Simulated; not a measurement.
Reaction (formal exchange of groups at a Ga–C bond): `[GaH2][C]1=NC1` + `COC(C)C` → `C[CH](C)[GaH2]` + `COC1=NC1`

Calculated with an electronic-structure code (gas phase, PBE0-D4/def2-TZVP geometries, no zero-point term in ΔE). CCSD(T)/CBS adds triple-zeta CCSD(T) − MP2 to the extrapolated MP2 energy (def2 sets, frozen cores). DFT in def2-TZVPP. B3LYP here is the variant with VWN-RPA as its local correlation; programs differ in this. HSE06 is defined as in plane-wave codes. For Ga outer-core shells are correlated without core-valence functions, which leaves a few kJ/mol of doubt a bond. Scalar relativity is left out up to krypton. One conformer a species, not always the lowest.

`[GaH2][C]1=NC1`:

Cartesian coordinates in Å:
```
Ga -0.583 -0.875 1.410
C -0.218 0.328 -0.082
N -0.561 1.369 -0.697
C 0.627 0.650 -1.247
H -1.504 -2.105 1.141
H 0.150 -0.600 2.759
H 0.492 0.115 -2.182
H 1.597 1.118 -1.102
```

`COC(C)C`:

Cartesian coordinates in Å:
```
C 0.024 0.104 -2.032
O -0.076 -0.700 -0.891
C 0.298 -0.057 0.313
C -0.725 0.978 0.751
C 0.473 -1.147 1.346
H -0.714 0.917 -2.043
H 1.027 0.547 -2.124
H -0.156 -0.536 -2.896
H 1.266 0.446 0.152
H -0.419 1.437 1.694
H -1.699 0.504 0.896
H -0.837 1.778 0.016
H 0.800 -0.727 2.300
H -0.474 -1.669 1.505
H 1.213 -1.876 1.012
```

`C[CH](C)[GaH2]`:

Z-matrix (Å, degrees):
```
C
C 1 1.525
H 1 1.095 2 111.5
H 1 1.097 2 111.2 3 119.1
H 1 1.093 2 112.2 3 -120.3
C 2 1.525 1 111.8 3 -61.9
Ga 2 1.986 1 112.9 3 66.5
H 2 1.101 1 107.8 3 179.7
H 6 1.093 2 112.2 1 -177.8
H 6 1.097 2 111.2 1 -57.1
H 6 1.095 2 111.5 1 61.9
H 7 1.577 2 120.4 1 26.5
H 7 1.577 2 120.4 1 -154.9
```

`COC1=NC1`:

```xyz
10

C     0.519   -1.080    1.279
O     0.407    0.285    0.856
C    -0.125    0.417   -0.329
N    -0.595   -0.249   -1.275
C    -0.542    1.305   -1.359
H     0.968   -1.052    2.269
H    -0.469   -1.542    1.321
H     1.152   -1.637    0.587
H     0.180    1.727   -2.055
H    -1.493    1.826   -1.293
```

```json
{"level": "PBE-D4", "ΔE (kJ/mol)": "-1.4", "difference from CCSD(T)/CBS": "-12.5"}
{"level": "B97M-V", "ΔE (kJ/mol)": "8.6", "difference from CCSD(T)/CBS": "-2.5"}
{"level": "CAM-B3LYP-D4", "ΔE (kJ/mol)": "8.0", "difference from CCSD(T)/CBS": "-3.1"}
{"level": "BLYP", "ΔE (kJ/mol)": "4.4", "difference from CCSD(T)/CBS": "-6.7"}
{"level": "r2SCAN", "ΔE (kJ/mol)": "3.6", "difference from CCSD(T)/CBS": "-7.5"}
{"level": "B3LYP", "ΔE (kJ/mol)": "6.2", "difference from CCSD(T)/CBS": "-4.9"}
{"level": "HSE06", "ΔE (kJ/mol)": "2.2", "difference from CCSD(T)/CBS": "-8.9"}
{"level": "BHLYP", "ΔE (kJ/mol)": "10.7", "difference from CCSD(T)/CBS": "-0.4"}
{"level": "SCS-MP2/def2-TZVPP", "ΔE (kJ/mol)": "11.8", "difference from CCSD(T)/CBS": "0.7"}
{"level": "CCSD/def2-TZVPP", "ΔE (kJ/mol)": "13.9", "difference from CCSD(T)/CBS": "2.8"}
{"level": "CCSD(T)/CBS", "ΔE (kJ/mol)": "11.1", "difference from CCSD(T)/CBS": "0"}
```

Largest T1 diagnostic among the species: 0.013.

Leaving LDA and LC-ωPBE aside and taking each functional with its dispersion term where it has one, the values, not all of them listed here, spread over 10.6 kJ/mol, from PBE-D4 to ωB97X-V. In def2-TZVPP, CCSD(T) changes the Hartree–Fock value by −3.8 kJ/mol (the triples alone add −1.5 kJ/mol) and MP2 changes it by −8.2 kJ/mol.

CCSD(T)/CBS has its own doubt, a few kJ/mol and more with outer-core shells, so smaller differences from it don't rank the levels.

Wall times of runs on species here (8 to 15 atoms): PBE-D4/def2-TZVPP single point (4 runs), 2.5 to 3.3 s each; PBE0-D4/def2-TZVPP single point (4 runs), 2.7 to 3.3 s each; B3LYP-D4/def2-TZVPP single point (4 runs), 4.6 to 5.5 s each; wB97X-V/def2-TZVPP single point (4 runs), 7 to 10 s each; PBE0-D4/def2-TZVP relaxation (4 runs), 27 s to 1.8 min each; CCSD(T)/def2-TZVPP single point (4 runs), 59 s to 14 min each. They ran on 2 to 4 threads of various Arm Neoverse and Intel Xeon processors. The hosts were shared, and the program was a development build.
